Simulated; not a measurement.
Basis sets compared for [Fe(1,2-C2B9H11)2]2- (C4H22B18Fe²⁻). The state is a singlet with charge -2. Geometry r2SCAN-D4/def2-SVP. The program on 2 threads of AMD EPYC 7R13 on a shared host and a share (18 GiB) of an NVIDIA H100 80GB HBM3; times are rough, and most runs start from earlier orbitals.

```xyz
45

Fe    0.0014    0.0011    0.0021
C     0.2214    1.9002    0.6525
B    -1.5632    0.8183   -1.1275
B    -0.8441    3.6320   -1.2298
B    -2.0957    2.4830   -0.7010
B    -0.9525    3.1456    0.4664
B     0.4681    2.6788   -1.9795
C    -1.3220    1.4647    0.4290
B     0.6287    3.2522   -0.3065
B     0.0201    0.9330   -1.9355
B     1.1596    1.5868   -0.7330
B    -1.2298    2.1994   -2.2254
H     0.6097    1.8936    1.6733
H    -2.4836    0.0660   -1.3546
H    -1.1198    4.7703   -1.5439
H    -3.2687    2.7361   -0.5492
H    -1.2743    3.7876    1.4361
H     1.1571    3.1553   -2.8588
H    -1.9046    1.1842    1.3092
H     1.4171    4.0594    0.1293
H     0.3530    0.2395   -2.8837
H     2.3574    1.4325   -0.6529
H    -1.8058    2.3185   -3.2879
C     1.3230   -1.4633   -0.4276
B    -1.1584   -1.5832    0.7360
B     0.8414   -3.6338    1.2258
B    -0.6313   -3.2481    0.3044
B     0.9497   -3.1429   -0.4693
B     1.2310   -2.2049    2.2253
C    -0.2217   -1.8954   -0.6514
B     2.0950   -2.4860    0.6994
B    -0.0164   -0.9348    1.9391
B     1.5661   -0.8213    1.1305
B    -0.4681   -2.6799    1.9791
H     1.9056   -1.1816   -1.3074
H    -2.3558   -1.4262    0.6573
H     1.1150   -4.7733    1.5372
H    -1.4219   -4.0520   -0.1333
H     1.2693   -3.7829   -1.4411
H     1.8074   -2.3289    3.2871
H    -0.6106   -1.8854   -1.6719
H     3.2673   -2.7414    0.5462
H    -0.3475   -0.2440    2.8898
H     2.4886   -0.0718    1.3585
H    -1.1575   -3.1573    2.8576
```

Single mean-field runs in def2-SVP, def2-TZVP are fitted with def2-universal-jkfit. A multiply charged anion in the gas phase is held together partly by the finite basis. Removing one electron lowers the energy by 0.21 eV at PBE0-D4/def2-TZVP, so it isn't bound. At PBE-D4/def2-SVP, PBE-D4/def2-TZVP, PBE0-D4/def2-SVP, PBE0-D4/def2-TZVP the highest occupied level of the charge -2 singlet lies above zero (up to 2.19 eV). Energy differences disagree on whether the electron is bound (positive means bound): -0.08 eV (vertical, to the charge -1 doublet, at LC-ωPBE (ω = 0.30 bohr⁻¹)/def2-SVP), but 0.30 eV at LDA (SPW92)/def2-TZVP. The restricted singlet is unstable towards broken spin symmetry in Hartree–Fock (as tested in another run); at PBE-D4/def2-TZVP, PBE0-D4/def2-SVP, PBE0-D4/def2-TZVP this wasn't settled.

```json
{"level": "PBE-D4/def2-SVP", "functions": "449", "energy (Eh)": "-1875.4719", "HOMO (eV)": "2.19", "LUMO (eV)": "4.47", "wall time": "4.5 s"}
{"level": "PBE0-D4/def2-SVP", "functions": "449", "energy (Eh)": "-1875.6018", "HOMO (eV)": "0.77", "LUMO (eV)": "5.68", "wall time": "5 s"}
```

Task: Estimate the rows for PBE-D4/def2-TZVP (with forces), PBE0-D4/def2-TZVP.

Result: 
| level | functions | energy (Eh) | HOMO (eV) | LUMO (eV) | wall time |
| --- | --- | --- | --- | --- | --- |
| PBE-D4/def2-TZVP (with forces) | 859 | -1876.2537 | 2.03 | 4.31 | 9.6 s |
| PBE0-D4/def2-TZVP | 859 | -1876.3645 | 0.67 | 5.57 | 13 s |
